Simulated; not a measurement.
Kinetic energies: the exact non-interacting value of the Kohn-Sham orbitals and orbital-free approximations, in hartree. Species: Pb2+ [Hg]; K+ [Ar]. Method: non-relativistic Kohn-Sham, exchange-only B88, spin-polarised, spherical densities, point nucleus; computed with a radial shooting solver on a logarithmic mesh with Libxc functionals. Every spin shell is full or empty, so the densities are truly spherical. Functionals are evaluated on that one density, not self-consistently.

functional         Pb2+       K+
exact           19523.4  598.995
Thomas-Fermi      18630   557.12
von Weizsacker   6854.3   344.55
TF + vW           25484   901.67
TF + vW/9         19392   595.41
TF + vW/5         20001   626.03
LC94              19528   599.75
APBEK             19533   600.46
revAPBEK          19560   602.39
Pearson           19362   590.57
LKT               22602   769.77
PG1               21922   736.42
Ernzerhof         19432   598.69

Of two timed runs behind this, the shorter took 0.11 s of wall time and the longer 0.27 s, on one thread (processor not recorded).
